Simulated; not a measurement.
Rf, 104 electrons, occupied as [Rn] 5f14 6d2 7s2 (the NIST ground configuration). All-electron calculation, scalar-relativistic Kohn-Sham, LDA (Slater exchange, VWN5 correlation), spin-polarised, spherical densities, point nucleus; open shells are filled with parallel spins first (spin-orbit coupling, left out, can overturn this in heavy ions); hard spherical wall at 1.5 bohr. Program: a radial shooting solver on a logarithmic mesh with Libxc functionals.

Radial electron density D(r) = 4 pi r^2 rho(r):

```
   r/bohr * D(r) (the largest magnitude, 212, reaches the edge; | marks zero)
0.0004835 |    *
0.0005495 |     *
0.0006245 |      *
0.0007098 |       *
0.0008067 |        *
0.0009169 |          *
 0.001042 |           *
 0.001184 |             *
 0.001346 |               *
  0.00153 |                 *
 0.001739 |                   *
 0.001961 |                      *
 0.002228 |                        *
 0.002533 |                           *
 0.002878 |                             *
 0.003271 |                                *
 0.003718 |                                  *
 0.004226 |                                     *
 0.004803 |                                      *
 0.005459 |                                       *
 0.006204 |                                        *
 0.007051 |                                        *
 0.008014 |                                       *
 0.009109 |                                      *
  0.01035 |                                    *
  0.01177 |                                   *
  0.01337 |                                  *
   0.0152 |                                  *
  0.01727 |                                    *
  0.01963 |                                       *
  0.02231 |                                           *
  0.02536 |                                               *
  0.02859 |                                                   *
   0.0325 |                                                      *
  0.03694 |                                                      *
  0.04198 |                                                    *
  0.04771 |                                                *
  0.05423 |                                            *
  0.06163 |                                           *
  0.07005 |                                            *
  0.07962 |                                                *
  0.09049 |                                                    *
   0.1028 |                                                     *
   0.1169 |                                                  *
   0.1328 |                                            *
    0.151 |                                     *
   0.1716 |                                   *
    0.195 |                                     *
   0.2217 |                                        *
   0.2519 |                                        *
   0.2864 |                                   *
   0.3255 |                            *
   0.3699 |                    *
   0.4171 |                 *
    0.474 |                *
   0.5387 |               *
   0.6123 |               *
   0.6959 |              *
   0.7909 |             *
   0.8989 |           *
    1.022 |          *
    1.161 |        *
     1.32 |   *
```

D(r) has 5 maxima, at r = 0.00646, 0.0349, 0.100, 0.238, 0.526 bohr, and minima at 0.0140, 0.0621, 0.172, 0.497 bohr, inside which lie 1.80, 10.65, 30.12, 65.31 electrons.

Time and hardware: the run behind this took 0.39 s of wall time on one thread (processor not recorded).
